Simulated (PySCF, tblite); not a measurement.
Isomers of C6H6ClO (doublet state), one GFN2-xTB conformer each. Single-point energies are computed at B3LYP/pcH-1 (PySCF, gas phase, no added dispersion term), electronic only. GFN2-xTB treats the open shell by occupation alone, and not every SCF solution was tested for stability.

Question: Rank them by B3LYP/pcH-1 energy, lowest first (kcal/mol).
A. `[CH3:1][O:2][C:3]1=[CH:4][C:5]([Cl:6])=[CH:7][CH:8]1` (doublet state) with C1–O2–C3–C4 0°
B. `[CH3:1][O:2][C:3]1=[CH:4][C:5]([Cl:6])=[C:7][CH2:8]1` (doublet state) with C1–O2–C3–C4 2°

Answer: A (0.0), B (43.5).

GFN2-xTB itself gives, in the same order: 0.0, 45.4. Both levels put the same isomer lowest.

Question: What happens when harmonic zero-point energies from GFN2-xTB frequencies are added?

Answer: 
```tsv
SMILES	ZPE (kcal/mol)	electronic (kcal/mol)	with ZPE (kcal/mol)
COC1=CC(Cl)=C[CH]1	63.5	0.0	0.0
COC1=CC(Cl)=[C]C1	62.8	43.5	42.9
```

The zero-point energies span 0.7 kcal/mol. The order is unchanged.
